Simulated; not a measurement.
Compare A (`N[Si]1(O)C[SiH2]1`) with its isomer B (`C=N[SiH2][SiH2]O`).

Calculated with an electronic-structure code (gas phase, PBE0-D4/def2-TZVP geometries, no zero-point term in ΔE). CBS: MP2 limit from def2 TZ/QZ plus the TZ coupled-cluster correction, frozen cores. DFT in def2-TZVPP. B3LYP here is the variant with VWN-RPA as its local correlation; programs differ in this. Each species was taken in one conformer, which may not be the lowest.

Question: Which isomer does CCSD(T)/CBS put lower? Give the gap. (Estimate.)

Answer: the program gave: A, by 14.9 kcal/mol.

Question: Give E(B) − E(A) in kcal/mol with CCSD(T)/def2-TZVPP, r2SCAN-D4, B3LYP-D4, MP2/def2-TZVPP, HF/def2-TZVPP, PBE0-D4, B2PLYP. (An estimate is asked.)

Answer: The calculation gave: CCSD(T)/def2-TZVPP 13.2, r2SCAN-D4 17.8, B3LYP-D4 11.1, MP2/def2-TZVPP 16.6, HF/def2-TZVPP 4.4, PBE0-D4 18.1, B2PLYP 12.3. None reverses the order clearly.

Largest T1 diagnostic: 0.013.

From PBE to PBE0 (25 % exact exchange), in def2-TZVPP and without D4, E(B) − E(A) moves by +1.6 kcal/mol. In def2-TZVPP, CCSD(T) changes the Hartree–Fock value by +8.9 kcal/mol (the triples alone add +0.5 kcal/mol) and MP2 changes it by +12.2 kcal/mol.

Wall times of runs on species here (12 atoms): PBE0-D4/def2-TZVPP single point (2 runs), 3.6 s each; PBE0-D4/def2-TZVP vibrational analysis, 3 min. They ran on 4 threads of Arm Neoverse V1 or Intel Xeon Platinum 8259CL. The hosts were shared with other jobs. The program was a development build.
